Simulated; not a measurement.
The gradient vanishes at this geometry of silanone (point group Cs).

```xyz
4

Si     0.0016    -0.0444    -0.4848
O     -0.2459     1.4492     0.1623
H     -1.0755    -0.9077     0.1754
H      1.3197    -0.4971     0.1472
```
Charge 0, spin multiplicity 3.

Task: Is this stationary point a minimum or a saddle point for PBE/def2-TZVP, unrestricted? Give the evidence from the Hessian.

Result: Minimum. Vibrational wavenumbers (cm⁻¹): 315, 623, 685, 851, 1912, 1937. At this level the state lies 240.3 kJ/mol above the end found at multiplicity 1. At this point <S²> = 2.01.
